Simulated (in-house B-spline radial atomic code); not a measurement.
# U⁸⁺: [Xe] 4f14 5d10 6s2 6p4

Level of theory: Dirac-Kohn-Sham LDA VWN5, spherical fractional occupations, Fermi nucleus of rms radius 5.8571 fm; calculated with a radial B-spline atomic code at the basis-set limit.

Screening seen three ways: the hydrogenic charge with the same mean radius, Z_r = [3n² - l(l+1)]/(2<r>), the one with the same energy, Z_e = n√(-2ε), and Slater's rules. Values are occupation-weighted means over j. An effective charge above Z reflects the relativistic contraction of the inner shells.

```tsv
shell	electrons	ε (eV)	<r> (bohr)	Z_r	Z_e	Slater
1s	2	-115670	0.01367	109.73	92.20	91.70
2s	2	-21696	0.05659	106.03	79.87	87.85
2p	6	-18405	0.0526	95.06	73.56	87.85
3s	2	-5559.7	0.1473	91.63	60.64	80.75
3p	6	-4628.9	0.1506	83.02	55.34	80.75
3d	10	-3672.8	0.1384	75.89	49.29	70.85
4s	2	-1497.3	0.3203	74.94	41.96	64.25
4p	6	-1188.1	0.3428	67.10	37.38	64.25
4d	10	-834.82	0.3582	58.62	31.33	52.85
4f	14	-481.25	0.3547	50.74	23.79	41.45
5s	2	-416.63	0.6653	56.36	27.67	34.35
5p	6	-318.57	0.742	49.19	24.19	34.35
5d	10	-204.25	0.8663	39.82	19.37	20.85
6s	2	-143.66	1.365	39.57	19.50	14.95
6p	4	-114.68	1.563	33.92	17.42	14.95
```

The least bound orbital is 6p3/2 at -110.4 eV, and it is also the most diffuse (<r> = 1.61 bohr).

Spin-orbit splittings of the orbital energies (j = l + 1/2 above j = l - 1/2 when positive): 2p 3823 eV, 3p 880.5 eV, 3d 178.9 eV, 4p 230 eV, 4d 42.35 eV, 4f 11.05 eV, 5p 55.5 eV, 5d 8.478 eV, 6p 12.85 eV.

For the 1s electron the small component carries 12.7 % of the norm, the zero-frequency Breit interaction raises the level by 510.5 eV, self-energy by 349.7 eV, and vacuum polarisation lowers it by 87.09 eV.

Cost: the run behind this took 2.6 s on one thread (processor not recorded).
